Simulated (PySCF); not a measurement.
Polarisability and C₆ of Po (polonium, neutral)

[Xe] 4f14 5d10 6s2 6p4, high-spin 3P determinant. Calculation: PySCF 2.14, in aug-cc-pVTZ-PP with one added diffuse shell each of d, f type with ECP60MDF (6s5p5d3f, 67 functions); scalar relativity through the core potential. Coupled (time-dependent) response in atomic units; α is the mean over directions.

```tsv
method	mean α (bohr³)	α xx, yy, zz	C₆ (like pair)	S(−4)
wB97M-V	45.86	42.61, 52.35, 42.61	543.6	543.4
```

S(−4) is the Cauchy moment in α(ω) = α(0) + S(−4) ω² + …

Reference α: 44 ± 4 bohr³ (recommended; Schwerdtfeger and Nagle, table of static dipole polarizabilities (2023 update)). Published C₆: 424.0 (Gould and Bucko (2016)).

Spin-orbit coupling is absent.

α(iu) at wB97M-V:

```csv
u (hartree),α(iu) (bohr³)
0,45.86
0.0500,44.56
0.100,41.21
0.200,32.55
0.300,25.01
0.500,15.42
0.750,9.509
1.00,6.513
1.50,3.709
2.00,2.442
3.00,1.305
5.00,0.5493
```

A single London oscillator, α(iu) = α/(1 + u²/ω²), gives C₆ = (3/4) ω α². Matching the computed C₆ needs ω = 4 × 543.6 / (3 × 45.86²) = 0.345 hartree.

The components differ because the open shell of this determinant is not spherical; for a pure term their mean is the scalar polarisability.

Energies and moments cover only the electrons outside the core potential. Spin-orbit coupling is strong in this species (close to jj coupling), so the high-spin LS determinant is a model state, not a physical level.
